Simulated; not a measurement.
A made-up structure of C3H5B, singlet:

```
9
angstrom
B -0.3989 0.9054 -1.1506
C 0.2918 -0.3275 -0.4848
C 0.1615 -0.4882 0.9484
C 0.0424 -0.6045 2.1373
H -0.2888 1.0323 -2.3356
H -1.0202 1.7068 -0.5212
H 1.3535 -0.2936 -0.7751
H -0.0982 -0.0041 -1.7870
H -0.0629 -0.7083 3.1909
```

It is relaxed with PBE-D4/def2-SVP and then PBE0-D4/def2-TZVP. Atoms count as bonded within 1.22 times the sum of their covalent radii (H–H: 0.88 Å). The end point is not checked to be a true minimum.

**Question.** Does its bonding change? (Judge from chemistry; the calculation decides.)

**Answer.** Computed: Yes. Formed: C2–H8; broken: B1–H8.

Where it ends: The first stage lowers the energy by 2.98 eV in 15 steps. It ends as C₃H₅B ([BH2][CH2][C][CH]):
```
9
angstrom
B -0.3357 1.1291 -1.1837
C 0.2717 -0.1812 -0.5885
C 0.1222 -0.4156 0.8327
C -0.0118 -0.5928 2.0124
H -0.2076 1.3181 -2.3585
H -0.9120 1.9290 -0.5113
H 1.3352 -0.1988 -0.8737
H -0.1517 -1.0186 -1.1650
H -0.1302 -0.7508 3.0579
```

Labels in which every atom is bracketed show which atoms are joined, not bond orders.

For scale, one of the runs: PBE0-D4/def2-TZVP relaxation, 154 basis functions, launched by `dft run in.yaml --threads 2 --pin off --events-out ev --progress --plain --max-ram 4352MiB`. The run took about 63 s on 2 CPU threads of an Intel Xeon Platinum 8259CL (shared host).
